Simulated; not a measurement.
Bh2+, 105 electrons, occupied as [Rn] 5f14 6d4 7s1. All-electron calculation, scalar-relativistic Kohn-Sham, r2SCAN, spin-polarised, spherical densities, finite nucleus; open shells are filled with parallel spins first (spin-orbit coupling, left out, can overturn this in heavy ions); meta-GGA in the generalised Kohn-Sham scheme; Fermi nuclear charge, rms radius 5.97 fm (estimated from 0.836 A^(1/3) + 0.57 fm). Program: a radial shooting solver on a logarithmic mesh with Libxc functionals.

Normalised radial functions P(r) = r R(r), r in bohr:

| r | 6p up | 7s up | 7s down |
|---|---|---|---|
| 0.001626 | 0.0095 | 0.0593 | 0.0555 |
| 0.002606 | 0.0193 | 0.0678 | 0.0635 |
| 0.004145 | 0.0378 | 0.0683 | 0.0639 |
| 0.006593 | 0.0711 | 0.0519 | 0.0485 |
| 0.01057 | 0.1245 | 0.0086 | 0.0080 |
| 0.01681 | 0.1852 | -0.0560 | -0.0524 |
| 0.02673 | 0.1999 | -0.0994 | -0.0930 |
| 0.04252 | 0.0692 | -0.0413 | -0.0387 |
| 0.06817 | -0.2037 | 0.1095 | 0.1025 |
| 0.1084 | -0.2162 | 0.0818 | 0.0765 |
| 0.1724 | 0.2656 | -0.1700 | -0.1591 |
| 0.2764 | 0.1843 | 0.0104 | 0.0101 |
| 0.4396 | -0.5396 | 0.2433 | 0.2269 |
| 0.6992 | 0.1101 | -0.2848 | -0.2678 |
| 1.112 | 1.0174 | -0.1931 | -0.1682 |
| 1.783 | 0.6530 | 0.6009 | 0.5734 |
| 2.836 | 0.1327 | 0.6564 | 0.6525 |
| 4.51 | 0.0062 | 0.1880 | 0.2361 |
| 7.23 | 0.0000 | 0.0109 | 0.0222 |

6p up: eigenvalue -64.463 eV, 4 radial nodes at r = 0.0484, 0.137, 0.308, 0.671 bohr, <r> = 1.34 bohr, 90 % of the charge inside 1.92 bohr. 7s up: eigenvalue -24.358 eV, 6 radial nodes at r = 0.0113, 0.0488, 0.126, 0.273, 0.562, 1.25 bohr, <r> = 2.52 bohr, 90 % of the charge inside 3.58 bohr. 7s down (empty): eigenvalue -19.075 eV, 6 radial nodes at r = 0.0113, 0.0487, 0.126, 0.273, 0.562, 1.24 bohr, <r> = 2.65 bohr, 90 % of the charge inside 3.82 bohr.

The calculation behind this took 0.33 s (wall time) on one thread (processor not recorded).
